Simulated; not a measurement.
Relaxations of different proposals for one formula. Ga2Cl4. Multiplicity 1 throughout.

Method: PBE0-D3(BJ)/def2-TZVP, restricted.

```tsv
	start	first stationary point	final structure	point group	ΔE (kcal/mol)
A	three ligands on one centre, atom Ga1	very flat minimum	network as at the start; three-dimensional, 5 bonds (4 Cl with 1 neighbour, 1 Ga with 2 neighbours, 1 Ga with 4 neighbours)	C3v	5.7
B	two intended bridges, folded	saddle of order 2 (C2v; mode on Ga/Cl)	three-dimensional, 5 bonds (4 Cl with 1 neighbour, 1 Ga with 2 neighbours, 1 Ga with 4 neighbours)	C3v	5.7
C	two monomers face to face	very flat minimum	three-dimensional, 5 bonds (4 Cl with 1 neighbour, 2 Ga with 3 neighbours) [Cl][Ga]([Cl])[Ga]([Cl])[Cl]	D2d	0.0
D	direct bond, ends staggered	very flat minimum	network as at the start; three-dimensional, 5 bonds (4 Cl with 1 neighbour, 2 Ga with 3 neighbours) [Cl][Ga]([Cl])[Ga]([Cl])[Cl]	D2d	0.0
```

A symmetric start tends to keep its symmetry and may stop on a saddle point; such points were followed down their imaginary modes. ΔE is the electronic energy of the final structure above the lowest one found. Bonds are judged by distance (1.2 times the sum of covalent radii, 1.32 for bridging hydrogen, 1.5 where pieces are held stiffly; atoms across a flat four-ring of two O, N, S or halogen bridges, and doubly bridged s-block atoms, are not joined). An optimiser finds the nearest stationary point, so a lower structure may exist.
